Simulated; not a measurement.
All-electron atom: Ac in [Rn] 7s2 7f1 (not the ground configuration). Calculated with a radial shooting solver on a logarithmic mesh with Libxc functionals: Dirac Kohn-Sham, PBE, spin-unpolarised, spherical densities, finite nucleus; open shells fill j = l - 1/2 first; Fermi nuclear charge, rms radius 5.6697 fm. Some entries of the table are withheld. Estimate them.

orbital,occ.,eigenvalue (eV),<r^2> (bohr^2)
1s1/2,2,-106762.7,0.0002874
2s1/2,2,-19694.80,0.004257
2p1/2,2,-18985.96,0.002951
2p3/2,4,-15736.50,0.004120
3s1/2,2,-4914.660,0.02752
3p1/2,2,-4589.277,0.02479
3p3/2,4,-3847.332,0.03097
3d3/2,4,-3319.988,0.02335
3d5/2,6,-3166.890,0.02500
4s1/2,2,-1225.138,0.1288
4p1/2,2,-1079.416,0.1290
4p3/2,4,-889.3711,0.1575
4d3/2,4,(1),0.1587
4d5/2,6,(2),0.1680
4f5/2,6,(3),0.1665
4f7/2,8,(4),0.1714
5s1/2,2,-267.0407,0.5719
5p1/2,2,-212.1138,0.6285
5p3/2,4,-169.5026,0.7698
5d3/2,4,-89.1832,(5)
5d5/2,6,-83.0125,(6)
6s1/2,2,-46.0351,2.857
6p1/2,2,(7),3.630
6p3/2,4,(8),4.613
7s1/2,2,-7.9641,17.51
7f5/2,1,-0.3662,873.0
7f7/2,0,-0.3637,864.2

Answer. 
(1) 4d3/2 eigenvalue (eV): -653.9070
(2) 4d5/2 eigenvalue (eV): -618.6668
(3) 4f5/2 eigenvalue (eV): -310.1442
(4) 4f7/2 eigenvalue (eV): -301.2687
(5) 5d3/2 <r^2> (bohr^2): 1.015
(6) 5d5/2 <r^2> (bohr^2): 1.080
(7) 6p1/2 eigenvalue (eV): -30.7330
(8) 6p3/2 eigenvalue (eV): -23.9104

The calculation behind this took 0.21 s (wall time) on one thread (processor not recorded).
